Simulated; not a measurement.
Reactions of C2H8FNOSn, SMILES `C[NH][SnH]([F])[O]C`.

Program: an electronic-structure code. Geometries: PBE0-D4/def2-TZVP. ΔE: electronic, gas phase. CCSD(T)/CBS adds triple-zeta CCSD(T) − MP2 to the extrapolated MP2 energy (def2 sets, frozen cores). This one scheme is used for every species. DFT in def2-TZVPP. Open shells (•) are unrestricted, without spin–orbit coupling. Elements past krypton have def2 core potentials. For Sn outer-core shells are correlated without core-valence functions, which leaves a few kJ/mol of doubt a bond. Each species was taken in one conformer, which may not be the lowest.

```
                                                   reaction  PBE-D4 (kJ/mol)  HF/CBS(def2) (kJ/mol)
            `C[NH][SnH]([F])[O]C` → `C[N](C)[SnH]([OH])[F]`              -32                    -20
         `C[NH][SnH]([F])[O]C` → `C[NH]`• + `C[O][SnH][F]`•              264                    181
 `C[NH][SnH]([F])[O]C` + HCl → `C[NH][SnH]([Cl])[O]C` + H–F              -33                    -29
`C[NH][SnH]([F])[O]C` + HCl → `C[NH][SnH]([F])[Cl]` + CH₃OH              -73                    -85
       `C[NH][SnH]([F])[O]C` + H₂ → `C[NH][SnH2][O]C` + H–F               50                     46
```

Problem. Give the CCSD(T)/CBS values in the same order. (Estimate.)

Solution. The calculation gave: -33, 313, -37, -68, 49 kJ/mol.

Largest T1 diagnostic: 0.019, for `C[O][SnH][F]`•.

Wall times of runs on species here: PBE0-D4/def2-TZVP relaxation (11 runs), 0.15 to 48 s each. They ran on 2 to 4 threads of various AMD EPYC and Arm Neoverse processors (where recorded), plus one NVIDIA H100 GPU for 4 of the runs. Some shared hosts and GPUs; development build.
